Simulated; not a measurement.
Abstraction of H: SnH4 + C2H6FSi → SnH3 + C2H7FSi

Species: SnH4 `[SnH4]`, singlet; C2H6FSi `[CH2]C[SiH2]F`, doublet; SnH3 `[SnH3]`, doublet; C2H7FSi `CC[SiH2]F`, singlet. A radical takes H: the energy is the difference in strength between the Sn–H bond broken and the C–H bond made.

Shapes, held fixed at every level: PBE0-D4/def2-TZVP. Flexible molecules stand in one conformer, not always the lowest. Programs: an electronic-structure code. The zero-point and thermal change to 298 K, harmonic and unscaled (PBE0-D4/def2-TZVP), is +15.0 kJ/mol.

```
              level                    kind  ΔH(298 K) (kJ/mol)  less CCSD(T)/def2-TZVPP
        HF/def2-SVP            Hartree–Fock               -80.4                     +9.6
B3LYP-D4/def2-TZVPP           global hybrid               -89.8                     +0.2
 wB97M-V/def2-TZVPP  range-separated hybrid               -94.7                     -4.7
  B2PLYP/def2-TZVPP           double hybrid               -91.3                     -1.3
   CCSD(T)/def2-SVP   coupled cluster or CI              -101.5                    -11.5
      CCSD/def2-SVP   coupled cluster or CI              -100.1                    -10.1
    CCSD/def2-TZVPP   coupled cluster or CI               -88.9                     +1.1
 CCSD(T)/def2-TZVPP   coupled cluster or CI               -90.0                      0.0
```

The highest level, CCSD(T)/def2-TZVPP, gives ΔH(298 K) = -90.0 kJ/mol; the levels span -101.5 to -80.4. The column of differences is taken from that level and isn't an error. No measured value is set beside it here. Open shells run unrestricted. For atoms past krypton def2 sets carry core potentials with scalar relativity. Outer-core shells of Sn are correlated in most correlated rows, in sets that cover them unevenly.

Time and hardware: 24 timed runs behind this (inputs of 4 to 11 atoms) needed 0.6 s to 7 min of wall time each (median 6.8 s), on 2 to 4 threads of AMD EPYC 7R13 or Arm Neoverse N1 (where recorded), plus one NVIDIA H100 GPU for 2 of the runs. Some hosts and some GPUs were shared, so the times are rough. The program was a development build.
